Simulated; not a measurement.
Reactions of C3H5InO, SMILES `OC=C=[CH][InH2]`.

Calculated with an electronic-structure code (gas phase, PBE0-D4/def2-TZVP geometries, no zero-point term in ΔE). CBS: MP2 limit from def2 TZ/QZ plus the TZ coupled-cluster correction, frozen cores. This one scheme is used for every species, atoms too. For atomizations the MP2-based limit and the directly extrapolated one differ by several kJ/mol either way, and by 10 to 25 for some Ge, Se and Sn compounds, so smaller differences from it don't rank the levels. No spin–orbit coupling; open shells (•) take unrestricted orbitals. Spin–orbit coupling would lower the free atoms: a little for C, O; strongly for In. def2 core potentials past Kr. Bonds to In are less sure, by a few kJ/mol each and by 10 to 20 or more in all where they break to atoms, as the def2 sets lack core-valence functions. Each species was taken in one conformer, which may not be the lowest. Close contacts that the SMILES don't draw, and that count in the energies: S···B 2.08 Å in `B[SiH](F)S`; S···B 2.09 Å in `B[SiH](F)[S][InH2]`.

Q: Order these by ΔE at CCSD(T)/CBS, lowest first. (Estimate.)
A. `OC=C=[CH][InH2]` + H₂ → `C=C=CO` + `[InH3]`
B. `OC=C=[CH][InH2]` + HCl → `[Cl][InH2]` + `C=C=CO`
C. `OC=C=[CH][InH2]` + `CC(C)(C)N` → `CC(C)(C)[NH][InH2]` + `C=C=CO`
D. `OC=C=[CH][InH2]` + H₂O → `[OH][InH2]` + `C=C=CO`
E. `OC=C=[CH][InH2]` + CH₃SH → `C[S][InH2]` + `C=C=CO`
F. `OC=C=[CH][InH2]` → 3 C• + 5 H• + In• + O•
G. `OC=C=[CH][InH2]` + `B[SiH](F)S` → `B[SiH](F)[S][InH2]` + `C=C=CO`

A: G (-145.3 kJ/mol), B (-130.1 kJ/mol), E (-94.2 kJ/mol), D (-38.9 kJ/mol), C (-27.2 kJ/mol), A (-11.5 kJ/mol), F (+3614.1 kJ/mol).

Largest T1 diagnostic: 0.017, for `[OH][InH2]`.

Wall-clock times of runs on species here (2 to 18 atoms): PBE0-D4/def2-TZVP relaxation (14 runs), 0.15 s to 1.8 min each on 2 to 4 threads, plus one NVIDIA H100 GPU for one of the runs; PBE0-D4/def2-TZVP vibrational analysis (13 runs), 0.15 s to 5.1 min each on 2 to 4 threads. They ran on various AMD EPYC, Arm Neoverse and Intel Xeon processors (where recorded). Some hosts and some GPUs were shared, and the program was a development build.
